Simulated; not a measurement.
Wavefunction ladder for CH4FISi2

```xyz
9

F    -0.8388    2.0463    0.2135
C    -0.8117    0.6584    0.0792
Si    0.7951    0.0603   -0.6807
Si   -0.2361   -0.2062    1.7228
I    -1.0507   -2.4778    1.0022
H    -1.7424    0.2993   -0.3555
H     0.7883   -1.0963   -1.5977
H     1.7018    1.1657   -1.0655
H     1.3945   -0.4496    0.6817
```

Charge 0, multiplicity 1. Correlated methods include outer-core shells of I, which these sets cover unevenly. I: def2 effective core potential. The bonds changed during the relaxation, so this is another structure than the one it started from. The geometry is a stationary point of PBE0-D4/def2-TZVP. Frozen core, restricted reference.

| basis | HF (Eh) | MP2 corr. |
| --- | --- | --- |
| def2-SVP | -1013.81609 | -0.62612 |
| def2-TZVPP | -1014.20449 | -1.14825 |
| def2-QZVPP | -1014.22908 | -1.37321 |

Q: Estimate the CCSD correlation energy and the (T) correction in each basis where they were run (hartree).

A: 
| basis | CCSD corr. | (T) |
| --- | --- | --- |
| def2-SVP | -0.67698 | -0.01974 |
| def2-TZVPP | -1.15532 | -0.03911 |

Wall-clock times of runs on this molecule (9 atoms): PBE0-D4/def2-SVP single point, 1.5 s; PBE0-D4/def2-QZVPP single point, 11 s; MP2/def2-QZVPP single point, 24 s; PBE0-D4/def2-TZVP vibrational analysis, 2.7 min. They ran on 4 threads of Arm Neoverse V2. The hosts were shared, so the times are rough. The program was a development build.
